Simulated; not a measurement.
Gas-phase electronic energies from the program, PBE0-D4/def2-TZVP geometries. CBS: MP2 limit from def2 TZ/QZ plus the TZ coupled-cluster correction, frozen cores. DFT in def2-TZVPP. For Ga outer-core shells are correlated without core-valence functions, which leaves a few kJ/mol of doubt a bond. Scalar relativity is left out up to krypton. One conformer a species, not always the lowest.

Reaction (redistribution): `C[O][Ga]([CH3])[F]` + `F[CH2][AlH][SiH3]` → `[CH3][Ga]([F])[SiH3]` + `C[O][AlH][CH2]F`

```tsv
level	ΔE (eV)
PBE-D4	-0.97
r2SCAN-D4	-1.01
ωB97M-V	-1.08
PBE0	-0.98
SCS-MP2/def2-TZVPP	-0.98
SCS-MP2/def2-QZVPP	-1.00
MP2/CBS(def2)	-1.03
CCSD/CBS(def2)	-1.01
```

(1) What does CCSD(T)/CBS give? (An estimate is asked.)

Largest T1 diagnostic among the species: 0.014.

## Answers

(1) Computed: -1.00 eV. The listed levels differ from it by 0.03, -0.01, -0.08, 0.02, 0.02, 0.00, -0.03, -0.01 eV.

CCSD(T)/CBS has its own doubt, a few kJ/mol and more with outer-core shells, so smaller differences from it don't rank the levels.

Wall-clock times of runs on species here: CCSD(T)/def2-TZVPP single point (4 runs), 7 s to 3.8 min each. They ran on 2 to 4 threads of various AMD EPYC and Arm Neoverse processors (where recorded), plus one NVIDIA H100 GPU for one of the runs. Some shared hosts and GPUs; development build.
